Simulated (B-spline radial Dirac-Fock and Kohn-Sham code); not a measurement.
# Total and shell-resolved photoionisation of Bh⁶⁺

System: the Bh⁶⁺ ion in the configuration 1s2 2s2 2p6 3s2 3p6 3d10 4s2 4p6 4d10 4f14 5s2 5p6 5d10 5f14 6s2 6p6 6d1 (predicted ground configuration).

The computed values come from a B-spline atomic structure program: the independent-particle Dirac-Slater model, thresholds from Dirac-Fock.

Computed thresholds (eV): K 168917.8, L1 33859.7, L2 32814.5, L3 24531.9, M1 9089.3, M2 8605.4, M3 6609.8, M4 5874.8, M5 5517.9, N1 2618.6, N2 2388.6, N3 1826.6, N4 1470.8, N5 1375.6, N6 906.6, N7 879.9, O1 712.4, O2 611.9, O3 460.1, O4 312.4, O5 290.1, O6 117.7, O7 113.7, P1 180.8, P2 144.4, P3 113.3, P4 73.93, P5 71.60.

```
photon energy (eV)  total (b)  K (%)  L (%)  M (%)  N (%)  O (%)  P (%)
                74     232500      –      –      –      –      –  100.0
              77.5     363500      –      –      –      –      –  100.0
               137  2.543e+07      –      –      –      –   98.7    1.3
               146  2.164e+07      –      –      –      –   96.6    3.4
               360     701400      –      –      –      –   81.9   18.1
               366     708800      –      –      –      –   82.6   17.4
               545  1.077e+06      –      –      –      –   93.8    6.2
               743     984900      –      –      –      –   95.6    4.4
              1040  3.844e+06      –      –      –   82.4   16.8    0.7
              1380  2.478e+06      –      –      –   82.1   17.1    0.7
              1630  1.931e+06      –      –      –   82.7   16.5    0.8
              2260  1.042e+06      –      –      –   82.6   16.6    0.8
              7520     224200      –      –   70.8   23.2    5.5    0.5
              8290     174300      –      –   70.4   23.4    5.6    0.5
              9360     141200      –      –   73.0   21.3    5.2    0.5
             16700      33130      –      –   72.9   21.0    5.4    0.7
             50800       7215      –   73.6   19.2    5.5    1.5    0.3
             63600       4066      –   73.9   18.9    5.4    1.5    0.3
             77600       2434      –   74.1   18.8    5.4    1.5    0.3
            152000      423.2      –   74.4   18.6    5.3    1.5    0.3
```

Run: 5.2 s of CPU time on 1 thread of Intel(R) Xeon(R) 6975P-C (shared host), peak memory 0.47 GiB.
